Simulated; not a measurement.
All-electron atom: Ts in [Rn] 5f14 6d10 7s2 7p5 (a chosen configuration; the ground configuration is not known). Calculated with a radial shooting solver on a logarithmic mesh with Libxc functionals: scalar-relativistic Kohn-Sham, revPBE, spin-polarised, spherical densities, point nucleus; open shells are filled with parallel spins first (spin-orbit coupling, left out, can overturn this in heavy ions).

Radial electron density D(r) = 4 pi r^2 rho(r):

r (bohr),D(r) (e/bohr),spin D(r)
0.0008086,81.70,-0.0000809
0.001114,105.4,-0.0000952
0.001533,132.1,-0.0000987
0.002095,158.4,-0.0000737
0.002885,181.0,0.0000202
0.003973,192.9,0.000261
0.005428,189.0,0.000770
0.007475,171.3,0.00178
0.01029,155.2,0.00350
0.01418,166.0,0.00571
0.01937,209.6,0.00710
0.02667,248.5,0.00524
0.03673,229.8,0.0000332
0.05018,196.2,-0.000244
0.0691,229.4,0.00926
0.09516,241.6,0.00724
0.13,179.3,0.0000615
0.179,191.4,0.0191
0.2465,163.2,0.00158
0.3368,87.26,0.0256
0.4638,86.47,0.0164
0.6388,58.96,0.0251
0.8727,33.07,0.0933
1.202,19.63,-0.0304
1.655,9.465,0.205
2.261,4.489,0.491
3.114,1.962,0.353
4.288,0.5645,0.103
5.858,0.08885,0.0127
8.067,0.005642,0.000449

D(r) has 5 maxima, at r = 0.00430, 0.0284, 0.0851, 0.199, 0.453 bohr, and minima at 0.0111, 0.0510, 0.144, 0.374 bohr, inside which lie 1.76, 10.35, 30.26, 62.95 electrons.

The run behind this took 0.35 s (wall time) on one thread (processor not recorded).
